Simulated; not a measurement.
The numbers below are computed, except where a source is named.
Correlation energies from several functionals, in hartree. Species: B2+ [He] 2s1; Li2+ 1s1; K4+ [Ne] 3s2 3p3; N3+ [He] 2s2. Code: a radial shooting solver on a logarithmic mesh with Libxc functionals. Model: non-relativistic Kohn-Sham, exchange-only B88, spin-polarised, spherical densities, point nucleus. Every spin shell is full or empty, so the densities are truly spherical. Functionals are evaluated on that one density, not self-consistently.

functional        B2+        Li2+       K4+        N3+
PW92         -0.18947   -0.034153   -1.2615   -0.29209
VWN5         -0.19040   -0.034089   -1.2680   -0.29338
PZ           -0.18865   -0.034279   -1.2546   -0.29167
Wigner       -0.11099           0  -0.71594   -0.20354
Chachiyo     -0.18593   -0.033811   -1.2369   -0.28616
PBE         -0.055328  -0.0061633  -0.57263  -0.098619
LYP         -0.067107           0  -0.63285   -0.11999
PW91        -0.065100  -0.0076932  -0.63765   -0.11314
AM05         -0.16574   -0.029822   -1.1448   -0.25623
OP (B88)    -0.072810           0  -0.60531   -0.12850
TPSS        -0.053528           0  -0.57908   -0.10047
B95         -0.068163           0  -0.69746   -0.12489
Tao-Mo      -0.038341           0  -0.52704  -0.077109

Run times: 4 timed runs behind this needed 0.08 to 0.17 s of wall time each, on one thread (processor not recorded).
